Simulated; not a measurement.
Ir4+, configuration [Xe] 4f14 5d5 (the NIST ground configuration).

All-electron calculation, scalar-relativistic Kohn-Sham, PBE, spin-polarised, spherical densities, point nucleus; open shells are filled with parallel spins first (spin-orbit coupling, left out, can overturn this in heavy ions). Program: a radial shooting solver on a logarithmic mesh with Libxc functionals.

Energy parts (hartree):
total: -17824.0129
kinetic: 19821.9774
electron-nucleus: -44108.8492
Hartree: 6807.6426
exchange-correlation: -344.7837

Orbitals (lengths in bohr, moments of r in powers of bohr):
| orbital | occ. | eigenvalue (hartree) | <r^2> |
|---|---|---|---|
| 1s down | 1 | -2799.789 | 0.0004193 |
| 1s up | 1 | -2799.789 | 0.0004193 |
| 2s up | 1 | -491.2124 | 0.006415 |
| 2s down | 1 | -491.1986 | 0.006415 |
| 2p up | 3 | -426.9070 | 0.005363 |
| 2p down | 3 | -426.8959 | 0.005363 |
| 3s up | 1 | -116.2189 | 0.04147 |
| 3s down | 1 | -116.2141 | 0.04146 |
| 3p up | 3 | -97.41996 | 0.04244 |
| 3p down | 3 | -97.41458 | 0.04243 |
| 3d up | 5 | -76.74967 | 0.03516 |
| 3d down | 5 | -76.73993 | 0.03516 |
| 4s up | 1 | -26.16096 | 0.2022 |
| 4s down | 1 | -26.14787 | 0.2022 |
| 4p up | 3 | -19.99608 | 0.2307 |
| 4p down | 3 | -19.98394 | 0.2307 |
| 4d up | 5 | -12.43124 | 0.2648 |
| 4d down | 5 | -12.41700 | 0.2644 |
| 5s up | 1 | -5.35885 | 1.066 |
| 5s down | 1 | -5.25155 | 1.049 |
| 4f up | 7 | -4.02499 | 0.3514 |
| 4f down | 7 | -4.00164 | 0.3457 |
| 5p up | 3 | -3.75865 | 1.410 |
| 5p down | 3 | -3.62356 | 1.390 |
| 5d up | 5 | -1.91442 | 2.490 |
| 5d down | 0 | -1.75856 | 2.534 |
| 6s up | 0 | -1.58761 | 5.604 |
| 6s down | 0 | -1.47430 | 5.771 |
| 6p up | 0 | -1.20578 | 7.880 |
| 5f up | 0 | -0.68746 | 10.53 |

The highest occupied level is 5d up at -52.094 eV. For comparison, the ionisation energy in NIST's Atomic Spectra Database is 57 eV (theoretical). In exact Kohn-Sham theory the highest level is minus the ionisation energy, but local and semilocal functionals leave it too shallow, through self-interaction and a potential that decays too fast; potentials with the right tail come closer. The density falls to 0.001 e/bohr^3 at r = 3.14 bohr. Spin moment in Bohr magnetons: 5.

The run behind this took 0.44 s (wall time) on one thread (processor not recorded).
